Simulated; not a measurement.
Results of a calculation; reference values are marked as such.
Species: Sn. Configuration: [Kr] 4d10 5s2 5p2. Level of theory: non-relativistic Kohn-Sham, PBEsol, spin-unpolarised, spherical densities, point nucleus; relativity is left out, which matters for an element this heavy (a radial shooting solver on a logarithmic mesh with Libxc functionals).

Normalised radial functions P(r) = r R(r), r in bohr:

r             3d       5s
0.001354  0.0000   0.0177
0.001564  0.0000   0.0202
0.001821  0.0000   0.0232
0.002103  0.0000   0.0264
0.002448  0.0001   0.0302
0.002827  0.0001   0.0342
0.003292  0.0001   0.0388
0.003801  0.0002   0.0437
0.00439   0.0003   0.0489
0.005111  0.0004   0.0548
0.005902  0.0007   0.0606
0.006871  0.0011   0.0669
0.007936  0.0016   0.0727
0.009238  0.0025   0.0786
0.01067   0.0037   0.0834
0.01242   0.0057   0.0873
0.01434   0.0085   0.0892
0.01657   0.0127   0.0887
0.01929   0.0192   0.0849
0.02227   0.0282   0.0773
0.02593   0.0420   0.0643
0.02995   0.0607   0.0466
0.03486   0.0887   0.0221
0.04026   0.1257  -0.0062
0.04687   0.1793  -0.0404
0.05413   0.2476  -0.0744
0.06251   0.3366  -0.1067
0.07277   0.4569  -0.1339
0.08405   0.5981  -0.1476
0.09784   0.7758  -0.1436
0.113     0.9678  -0.1180
0.1315    1.1859  -0.0668
0.1519    1.3926   0.0014
0.1769    1.5897   0.0840
0.2043    1.7328   0.1577
0.2359    1.8106   0.2090
0.2746    1.8025   0.2203
0.3171    1.7019   0.1790
0.3692    1.5049   0.0808
0.4264    1.2541  -0.0486
0.4964    0.9575  -0.1924
0.5733    0.6837  -0.2989
0.6674    0.4354  -0.3436
0.7708    0.2562  -0.3013
0.8901    0.1348  -0.1770
1.036     0.0597   0.0200
1.197     0.0239   0.2335
1.393     0.0077   0.4457
1.609     0.0022   0.6015
1.873     0.0005   0.6972
2.163     0.0001   0.7169
2.518     0.0000   0.6697
2.908     0.0000   0.5765
3.359     0.0000   0.4571
3.91      0.0000   0.3260
4.516     0.0000   0.2153
5.257     0.0000   0.1248
6.072     0.0000   0.0667
7.068     0.0000   0.0303
8.163     0.0000   0.0125
9.503     0.0000   0.0041
10.97     0.0000   0.0012

3d: eigenvalue -480.21 eV, 0 radial nodes, <r> = 0.315 bohr, 90 % of the charge inside 0.495 bohr. 5s: eigenvalue -9.850 eV, 4 radial nodes at r = 0.0391, 0.152, 0.405, 1.02 bohr, <r> = 2.49 bohr, 90 % of the charge inside 3.71 bohr.

The calculation behind this took 0.14 s (wall time) on one thread (processor not recorded).
